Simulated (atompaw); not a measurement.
**Sc (Z = 21): PAW (atompaw) pseudisation with PBE, scalar-relativistic reference atom.**

scandium, PAW, made with atompaw 4.2.0.5 (PBE, scalar-relativistic). Core [Ne], reference 3s2 3p6 3d1 4s1.75 4p0.25. Waves: 3s (bound): rc 1.80 bohr; 4s (bound): rc 2.25 bohr; 3p (bound): rc 1.50 bohr; 4p (bound): rc 2.25 bohr; 3d (bound): rc 1.95 bohr; 3d channel at 0.2 Ry: rc 2.25 bohr. Local part: bessel scheme, radius 1.70 bohr. Core correction: smooth core density matched at 1.50 bohr. Augmentation charge: sinc compensation charge, radius 1.95 bohr; PAW radius 2.25 bohr; waves and projectors: modrrkj vanderbiltortho.

All-electron outer shells of the reference configuration (PBE, scalar-relativistic, ld1.x):

| shell | level (eV) | outermost node (bohr) | outermost maximum (bohr) |
| --- | --- | --- | --- |
| 2s | -474.66 | 0.10 | 0.28 |
| 2p | -388.59 | – | 0.23 |
| 3s | -55.37 | 0.42 | 0.92 |
| 3p | -33.96 | 0.39 | 0.97 |
| 4s | -4.37 | 1.33 | 3.10 |
| 3d | -3.53 | – | 1.10 |
| 4p | -1.62 | 1.49 | 4.03 |

Q: Does this generation succeed?

A: No. atompaw 4.2.0.5 stopped with "atompaw: The overlap operator has at least one negative eigenvalue!": the overlap operator built from these waves and projectors is not positive definite.

The atompaw run behind this lasted 14 s of wall time on one thread (processor not recorded).
